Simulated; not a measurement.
Input (CCSD(T)/aug-cc-pV(D+d)Z): A basis named .json is the Basis Set Exchange file of that set.

Input:
```yaml
crystal:
  periodic: [false, false, false]
  atoms:
    - {symbol: S, position_ang: [-0.81280242, -0.12519103, 0.56065771]}
    - {symbol: S, position_ang: [0.89726807, 0.12289137, -0.59284163]}
    - {symbol: H, position_ang: [-1.70325745, -0.52859580, -0.37989177]}
    - {symbol: H, position_ang: [1.63475489, -0.58119172, 0.29133482]}
    - {symbol: H, position_ang: [-1.28294775, 1.14658208, 0.60349966]}
basis:
  gaussian:
    orbitals: aug-cc-pV_D+d_Z.json
total_charge: 1
magnetization: {spin_polarized: false}
correlation: {method: ccsd_t, electrons: outside_noble_gas}
output: {forces: true}
```

Output:

```
WARN dft: RAYON_NUM_THREADS=1 ignored (pool sized by the plan → 1); use --threads N
Functional definition: HF
integrals: 0.10 GiB planned
876 factors; integrals over basis functions are off by at most 7.3e-4 eV
mean field: 0.25 GiB planned
mean field evaluation 1: about -21673.1666 eV, gradient 1.6e1 eV
mean field evaluation 2: about -21673.3039 eV, gradient 1.7e1 eV
mean field evaluation 4: about -21674.4946 eV, gradient 2.0e0 eV
mean field evaluation 8: about -21674.5190 eV, gradient 1.3e-1 eV
mean field evaluation 16: about -21674.1935 eV, gradient 5.8e0 eV
mean field -21674.51906445 eV, -796.5238841018 hartree, gradient 1.9e-6 eV, S^2 0.000000; 0 other end points of the search recorded, 0 dependent functions left out
10 core orbitals not correlated
reference -21674.51906445 eV, -796.5238841018 hartree; 7, 7 occupied and 74, 74 virtual orbitals, 876 factors
densities: 0.37 GiB planned
second order -7.84877884 eV of doubles, -0.00000000 eV of singles
coupled cluster: 0.26 GiB planned
cycle   1  -8.62493551 eV  change   -7.8e-1 eV  update   7.2e-2
cycle   2  -8.92751092 eV  change   -3.0e-1 eV  update   2.4e-2
cycle   3  -8.95973963 eV  change   -3.2e-2 eV  update   8.2e-3
cycle   4  -8.95857774 eV  change    1.2e-3 eV  update   2.6e-3
cycle   5  -8.95790884 eV  change    6.7e-4 eV  update   9.8e-4
cycle   6  -8.95771657 eV  change    1.9e-4 eV  update   3.5e-4
cycle   7  -8.95775431 eV  change   -3.8e-5 eV  update   1.1e-4
cycle   8  -8.95776589 eV  change   -1.2e-5 eV  update   3.6e-5
cycle   9  -8.95775886 eV  change    7.0e-6 eV  update   1.2e-5
cycle  10  -8.95775880 eV  change    6.3e-8 eV  update   4.4e-6
perturbative correction -0.31393166 eV, -0.0115367758 hartree
the calculation of the forces begins
Total energy: -21683.79075491 eV, -796.8646124417 hartree
Atom 0 at    -0.812802    -0.125191     0.560658 Å, force    -0.239456    -0.170696     0.393121 eV/Å
Atom 1 at     0.897268     0.122891    -0.592842 Å, force     0.227109     0.170465    -0.387451 eV/Å
Atom 2 at    -1.703257    -0.528596    -0.379892 Å, force    -0.057537    -0.055654    -0.128145 eV/Å
Atom 3 at     1.634755    -0.581192     0.291335 Å, force     0.075614    -0.094940     0.129409 eV/Å
Atom 4 at    -1.282948     1.146582     0.603500 Å, force    -0.005731     0.150825    -0.006935 eV/Å
Dipole moment:    -0.426334     0.003402     0.176423 e Å
```
